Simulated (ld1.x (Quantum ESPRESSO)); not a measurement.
Pseudopotential generation for Pa: TM, PBE, scalar-relativistic.

The input file (ld1.x (Quantum ESPRESSO) 7.5):

```
&input
   title='Pa', zed=91., rel=1, dft='PBE', iswitch=3,
   config='[Rn] 5f2 6d1 7s1 7p1',
   nld=4, rlderiv=3.40, eminld=-9.0, emaxld=5.0, deld=0.04
 /
 &inputp
   pseudotype=2, tm=.true., lloc=2,
   nlcc=.true.,
   file_pseudopw='Pa.UPF', file_wfcaegen='ae.wfc', file_wfcncgen='nc.wfc', file_beta='beta', file_chi='chi'
 /
4
6S  1  0   2.00   0.00  2.00  2.00  0.0
6P  2  1   6.00   0.00  3.15  3.15  0.0
5F  4  3   2.00   0.00  1.85  1.85  0.0
5D  3  2  10.00   0.00  1.45  1.45  0.0
 &test
   configts(1)='5d10 5f2 6s2 6p6 6d1 7s1 7p1'
 /
```

Command:

```bash
ld1.x < Pa.in > Pa.out
```

The program printed (shortened: banner, matrices, multipoles, cross overlaps and the repeated all-electron block are left out):

```
[... start of the log left out ...]

       Warning: n=2, l=0 expected 1 nodes, found 2
       Setting wfc to zero for this iteration
       (This warning will only be printed once per wavefunction)

       Warning: n=3, l=1 expected 1 nodes, found 2
       Setting wfc to zero for this iteration
       (This warning will only be printed once per wavefunction)

     ------------------- End of pseudopotential generation -------------------

     Computing logarithmic derivative in   3.38858

       Warning: n=2, l=1 expected 0 nodes, found 1
       Setting wfc to zero for this iteration
       (This warning will only be printed once per wavefunction)

       Warning: n=1, l=0 expected 0 nodes, found 1
       Setting wfc to zero for this iteration
       (This warning will only be printed once per wavefunction)

     [... 2 repeated lines left out ...]
       (This warning will only be printed once per wavefunction)

     [... 2 repeated lines left out ...]
       (This warning will only be printed once per wavefunction)

     [... 2 repeated lines left out ...]
       (This warning will only be printed once per wavefunction)

 %%%%%%%%%%%%%%%%%%%%%%%%%%%%%%%%%%%%%%%%%%%%%%%%%%%%%%%%%%%%%%%%%%%%%%%%%%%%%%
     Error in routine run_pseudo (1):
     Errors in PS-KS equation
 %%%%%%%%%%%%%%%%%%%%%%%%%%%%%%%%%%%%%%%%%%%%%%%%%%%%%%%%%%%%%%%%%%%%%%%%%%%%%%

     stopping ...
```

The run stopped because the pseudo-atom solver did not find the valence states with the expected number of nodes, which is the usual sign of a ghost state.

The run took about 1.6 s on one core of a shared server CPU.
